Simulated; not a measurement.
fac-MoCl3(py)3 (C₁₅H₁₅Cl₃MoN₃), 37 atoms. Hardware: 4 threads of AMD EPYC 7R13 on a shared host and a share (37 GiB) of an NVIDIA H100 80GB HBM3.

In the def2 sets Mo takes a core potential; there is no spin–orbit coupling. Correlated methods freeze 33 core orbitals; core or outer-core shells of Mo are correlated, in sets that lack core-valence functions. Single mean-field runs in def2-SVP, def2-TZVP are fitted with def2-universal-jkfit.

Question: How many basis functions does each of these runs have, and roughly what does it cost? HF/STO-3G, charge 0 quartet, energy; PBE-D4/def2-SVP, charge 0 quartet, relaxation, 16 steps; r2SCAN-D4/def2-TZVP, charge 0 quartet, energy, from earlier orbitals; PBE0-D4/def2-SVP, charge 0 quartet, energy, from earlier orbitals; PBE-D4/def2-TZVP, charge 0 quartet, energy and forces, from earlier orbitals; PBE0-D4/def2-TZVP, charge 0 quartet, energy, from earlier orbitals; revPBE-D4/def2-TZVP, charge 0 quartet, energy, from earlier orbitals; PBE-D4/def2-SVP, charge 0 quartet, energy, from earlier orbitals; MP2/def2-SVP, charge 0 quartet, energy, from earlier orbitals.

Answer: Other jobs shared the machine, so times can vary by a factor of up to 3.

| run | functions | fitting or Cholesky vectors | wall time | peak host memory (GiB) |
| --- | --- | --- | --- | --- |
| HF/STO-3G, charge 0 quartet, energy | 159 | 2166 | 2.7 s | 0.86 |
| PBE-D4/def2-SVP, charge 0 quartet, energy, from earlier orbitals | 412 | 2265 | 3.3 s | 1 |
| PBE0-D4/def2-SVP, charge 0 quartet, energy, from earlier orbitals | 412 | 2265 | 6.5 s | 1 |
| MP2/def2-SVP, charge 0 quartet, energy, from earlier orbitals | 412 | 4196 | 7 s | 1.1 |
| revPBE-D4/def2-TZVP, charge 0 quartet, energy, from earlier orbitals | 799 | 2265 | 7 s | 1.3 |
| PBE-D4/def2-TZVP, charge 0 quartet, energy and forces, from earlier orbitals | 799 | 2265 | 9.5 s | 1.3 |
| PBE0-D4/def2-TZVP, charge 0 quartet, energy, from earlier orbitals | 799 | 2265 | 11 s | 1.3 |
| r2SCAN-D4/def2-TZVP, charge 0 quartet, energy, from earlier orbitals | 799 | 2265 | 11 s | 1.5 |
| PBE-D4/def2-SVP, charge 0 quartet, relaxation, 16 steps | 412 | 2265 | 56 s | 0.95 |
